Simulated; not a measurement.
Reactions of C$_{3}$H$_{3}$NO (`CC(=O)C#N`).

Gas-phase electronic energies from the program, PBE0-D4/def2-TZVP geometries. CCSD(T)/CBS adds triple-zeta CCSD(T) − MP2 to the extrapolated MP2 energy (def2 sets, frozen cores). This one scheme is used for every species. DFT in def2-TZVPP. For Ge outer-core shells are correlated without core-valence functions, which leaves a few kJ/mol of doubt a bond. Scalar relativity is left out up to krypton. One conformer a species, not always the lowest.

```tsv
reaction	CCSD(T)/CBS(def2) (kJ/mol)
`CC(=O)C#N` + `[OH][Ge]([OH])([Cl])[Cl]` → `C[O][Ge]([OH])([Cl])[Cl]` + `N#CC=O`	92
`CC(=O)C#N` + `OCF` → `N#COCF` + acetaldehyde	80
`CC(=O)C#N` + `COCN` → `CNCOC` + `N#CC=O`	68
`CC(=O)C#N` + `CC(C)C(C)C` → `CC(=O)C(C)(C)C(C)C` + `C#N`	?
`CC(=O)C#N` + `[Cl][GeH]([Cl])[Cl]` → `N#[C][Ge]([Cl])([Cl])[Cl]` + acetaldehyde	-19
```

Fill in the missing values. (An estimate is asked.)

The calculation gave: `CC(=O)C#N` + `CC(C)C(C)C` → `CC(=O)C(C)(C)C(C)C` + `C#N`: -12.9 kJ/mol.

Largest T1 diagnostic: 0.016, for `N#CC=O`.

Wall-clock times of runs on species here: PBE0-D4/def2-TZVP vibrational analysis (9 runs), 3.6 s to 2.7 min each. They ran on 2 to 4 threads of various AMD EPYC and Arm Neoverse processors (where recorded), plus one NVIDIA H100 GPU for one of the runs. Some shared hosts and GPUs; development build.
